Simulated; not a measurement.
Input (CCSD(T)/def2-SVPD):

Input:
```yaml
crystal:
  periodic: [false, false, false]
  atoms:
    - {symbol: Sn, position_ang: [0.00131455, -0.00152662, 0.05631125]}
    - {symbol: H, position_ang: [-1.50929496, -0.22596275, -0.91061453]}
    - {symbol: H, position_ang: [0.93871414, -1.13670721, -0.99245238]}
    - {symbol: H, position_ang: [0.50485334, 1.43900107, -0.91249563]}
basis:
  gaussian:
    orbitals: def2-SVPD
total_charge: -1
magnetization: {spin_polarized: false}
correlation: {method: ccsd_t, electrons: outside_noble_gas}
output: {forces: true}
```

End of the output:

```
integrals: 0.03 GiB planned
663 factors; integrals over basis functions are off by at most 3.0e-4 eV
mean field: 0.11 GiB planned
mean field evaluation 1: about -5851.7702 eV, gradient 9.8e0 eV
mean field evaluation 2: about -5851.7733 eV, gradient 9.8e0 eV
mean field evaluation 4: about -5852.2327 eV, gradient 1.0e0 eV
mean field evaluation 8: about -5852.2423 eV, gradient 1.0e-3 eV
mean field evaluation 16: about -5852.2423 eV, gradient 1.8e-6 eV
mean field -5852.24232197 eV, -215.0659385403 hartree, gradient 1.8e-6 eV, S^2 0.000000; 0 other end points of the search recorded, 0 dependent functions left out
9 core orbitals not correlated
reference -5852.24232197 eV, -215.0659385403 hartree; 4, 4 occupied and 43, 43 virtual orbitals, 663 factors
densities: 0.12 GiB planned
second order -3.03607933 eV of doubles, -0.00000000 eV of singles
coupled cluster: 0.10 GiB planned
cycle   1  -3.61271722 eV  change   -5.8e-1 eV  update   6.7e-2
cycle   2  -3.83779135 eV  change   -2.3e-1 eV  update   2.5e-2
cycle   3  -3.84764476 eV  change   -9.9e-3 eV  update   7.3e-3
cycle   4  -3.84646451 eV  change    1.2e-3 eV  update   2.8e-3
cycle   5  -3.84614924 eV  change    3.2e-4 eV  update   8.5e-4
cycle   6  -3.84605683 eV  change    9.2e-5 eV  update   2.2e-4
cycle   7  -3.84610099 eV  change   -4.4e-5 eV  update   8.4e-5
cycle   8  -3.84612483 eV  change   -2.4e-5 eV  update   3.6e-5
cycle   9  -3.84610820 eV  change    1.7e-5 eV  update   1.0e-5
cycle  10  -3.84611042 eV  change   -2.2e-6 eV  update   2.8e-6
perturbative correction -0.09904163 eV, -0.0036397129 hartree
the calculation of the forces begins
Total energy: -5856.18747402 eV, -215.2109202040 hartree
Atom 0 at     0.001315    -0.001527     0.056311 Å, force     0.005112    -0.005937     0.218988 eV/Å
Atom 1 at    -1.509295    -0.225963    -0.910615 Å, force    -0.078178    -0.010947    -0.071561 eV/Å
Atom 2 at     0.938714    -1.136707    -0.992452 Å, force     0.047686    -0.057773    -0.075769 eV/Å
Atom 3 at     0.504853     1.439001    -0.912496 Å, force     0.025379     0.074657    -0.071658 eV/Å
Dipole moment:     0.006251    -0.007260     0.267789 e Å
```
